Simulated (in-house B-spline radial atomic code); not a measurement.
Orbital energies and mean radii along the 40-electron series, configuration [Kr] 4d4. The effective charge is n√(-2ε), a non-relativistic measure. Computed with a radial B-spline atomic code at the basis-set limit: non-relativistic Hartree-Fock, average of the configuration, point nuclei.

This level leaves out relativity, spin-orbit splitting included, which matters for heavy ions.

```
  ion    Z  energy of 3d (Eh)  mean radius of 3d (bohr)  energy of 4p (Eh)  mean radius of 4p (bohr)  effective charge of 3d
Es59+   99            -285.11                   0.12656             -148.4                     0.296                  71.638
Fm60+  100            -293.19                   0.12505             -152.8                    0.2922                  72.646
Md61+  101            -301.38                   0.12358            -157.25                    0.2885                  73.653
No62+  102            -309.67                   0.12213            -161.77                   0.28489                   74.66
Lr63+  103            -318.09                   0.12072            -166.35                   0.28138                  75.667
```

How does the screening of 3d change?

Z less the effective charge goes from 27.36 at Z = 99 to 27.33 at Z = 103.

Timing: 5 timed runs behind this took 0.04 to 0.07 s of wall time each (median 0.07 s), on one thread (processor not recorded).
